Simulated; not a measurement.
A set of 12 reactions (group exchange), with CCSD(T)/CBS values in kJ/mol:

```tsv
reaction	ΔE
`C[Si](C)([SiH3])Cl` + `C=CCCC` → `C[Si](C)(C)Cl` + `C=CCC[SiH3]`	-41.5
`[F][Sn][Cl]` + `CC1=C(O)C1` → `[OH][Sn][F]` + `CC1=C(Cl)C1`	51.5
`CC[SiH](F)Br` + `FC1([SiH3])C=C1` → `CC[SiH](F)[SiH3]` + `FC1(Br)C=C1`	158.7
`[NH2][AlH][CH2]Cl` + `[CH3][AlH][CH3]` → `[CH3][Al]([CH3])[CH2]Cl` + `[NH2][AlH2]`	-15.1
`[SiH3]Cl` + `C[O][Sc]([Cl])[Cl]` → `[SiH3][O][Sc]([Cl])[Cl]` + `CCl`	-36.8
`C[Se]BCF` + `CF` → `FCBCF` + `C[SeH]`	88.2
`B[SiH2]CCl` + `C=NC(C)(F)F` → `B[SiH2]N=C` + `CC(F)(F)CCl`	-36.9
`F[SiH2]C=S` + `[SnH4]` → `S=C[SiH2][SnH3]` + H–F	96.6
`B/C=C/CO` + `C[CH2][ZnH]` → `B[CH](C)[ZnH]` + `C=CCO`	-34.2
`B[SiH](C)CO` + `CC` → `B[SiH](C)CC` + CH₃OH	-6.9
`N[Si](O)(O)[TeH]` + `C/C=N/C` → `C/C=N\C[TeH]` + `N[SiH](O)O`	106.3
`B[SiH2]CCl` + `C/N=C\Br` → `B[SiH2]Br` + `C/N=C\CCl`	-92.7
```

Isolated molecules relaxed with PBE0-D4/def2-TZVP; ΔE leaves out vibrations. CCSD(T)/CBS adds triple-zeta CCSD(T) − MP2 to the extrapolated MP2 energy (def2 sets, frozen cores). This one scheme is used for every species. Double bonds are as drawn, so ΔE can hold a change between cis and trans. DFT in def2-TZVPP. B3LYP here is the variant with VWN-RPA as its local correlation; programs differ in this. def2 core potentials past Kr. For Br, Sc, Se, Sn, Te outer-core shells are correlated without core-valence functions, which leaves a few kJ/mol of doubt a bond. Scalar relativity is left out up to krypton. Each species was taken in one conformer, which may not be the lowest. Close contacts that the SMILES don't draw, and that count in the energies: Cl···Al 2.70 Å in `[NH2][AlH][CH2]Cl`; Cl···Al 2.50 Å in `[CH3][Al]([CH3])[CH2]Cl`; Cl···B 2.22 Å in `B[SiH2]CCl`.

(1) Give the mean, mean absolute and largest difference (level minus CCSD(T)/CBS, kJ/mol) for: PBE-D4, PBE0-D4, B3LYP-D4, ωB97X-V, ωB97M-V, r2SCAN, PBE0, B3LYP, SCS-MP2/def2-TZVPP, CCSD/def2-TZVPP, MP2/def2-QZVPP, HF/CBS(def2), MP2/CBS(def2), CCSD/CBS(def2). (Estimate.)

The largest T1 diagnostic in the set is 0.018, for `[OH][Sn][F]` (customary mark 0.02).

CCSD(T)/CBS is a level of theory with its own doubt, and the functionals carry their triple-zeta basis error, so these figures describe this set and don't rank the functionals.

## Answers

(1) The program gave:
| level | mean | mean absolute | largest |
| --- | --- | --- | --- |
| PBE-D4 | 4.4 | 11.6 | 32.1 |
| PBE0-D4 | 3.5 | 8.6 | -16.1 |
| B3LYP-D4 | 1.9 | 5.5 | 10.3 |
| ωB97X-V | 2.2 | 5.9 | 12.7 |
| ωB97M-V | 2.6 | 5.8 | 13.3 |
| r2SCAN | 4.1 | 6.9 | 17.6 |
| PBE0 | 4.3 | 8.7 | -16.1 |
| B3LYP | 3.0 | 8.0 | 16.2 |
| SCS-MP2/def2-TZVPP | 0.2 | 3.3 | 14.7 |
| CCSD/def2-TZVPP | -0.1 | 4.0 | 12.4 |
| MP2/def2-QZVPP | 0.5 | 3.1 | -7.5 |
| HF/CBS(def2) | -0.2 | 20.7 | -59.7 |
| MP2/CBS(def2) | 0.5 | 3.6 | 9.6 |
| CCSD/CBS(def2) | -0.6 | 3.8 | -12.4 |

Wall times of runs on species here (2 to 16 atoms): PBE-D4/def2-TZVPP single point (47 runs), 0.2 to 17 s each on 2 to 4 threads, plus one NVIDIA H100 GPU for one of the runs; B97M-V/def2-TZVPP single point (31 runs), 0.45 to 46 s each on 2 to 4 threads; CCSD(T)/def2-QZVPP single point (11 runs), 0.75 s to 4.8 min each on 2 to 4 threads, plus one NVIDIA H100 GPU for 3 of the runs; CCSD(T)/def2-TZVPP single point (45 runs), 0.25 s to 16 min each on 2 to 4 threads, plus one NVIDIA H100 GPU for 5 of the runs. They ran on various AMD EPYC, Arm Neoverse and Intel Xeon processors (where recorded). Some hosts and some GPUs were shared, so the times are rough. The program was a development build.
